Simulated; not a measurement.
Spin states of PdS, started linear. Each multiplicity (1, 3, 5) was relaxed separately from this start (or a copy with other small noise):

```xyz
2

Pd     0.0050     0.0066    -1.1041
S     -0.0050    -0.0066     1.1041
```

Charge 0. Energies are electronic, without zero-point terms. Only these multiplicities were tried. The multiplicity alone is fixed; the spatial state is the one that the search reached.

Results with PBE0/def2-TZVP with def2 ECPs (unrestricted):

```json
[
 {"state": "broken-symmetry M_S = 0 state", "ΔE (kcal/mol)": "6.0", "<S²>": "1.01", "point group": "C∞v", "bonding": "same bonds", "Hessian": "minimum"},
 {"state": "triplet", "ΔE (kcal/mol)": "0.0", "<S²>": "2.01", "point group": "C∞v", "bonding": "same bonds", "Hessian": "minimum"},
 {"state": "quintet", "ΔE (kcal/mol)": "51.2", "<S²>": "6.01", "point group": "C∞v", "bonding": "same bonds", "Hessian": "minimum"}
]
```

- broken-symmetry M_S = 0 state: Bonds (Å): Pd1–S2 2.094.
- triplet: Bonds (Å): Pd1–S2 2.095.
- quintet: Bond lengths (Å): Pd1–S2 2.152.

Spin–orbit coupling is left out, which matters for heavy atoms.
broken-symmetry M_S = 0 state: With <S²> = 1.01, this M_S = 0 solution mixes singlet and triplet and is not a pure singlet.
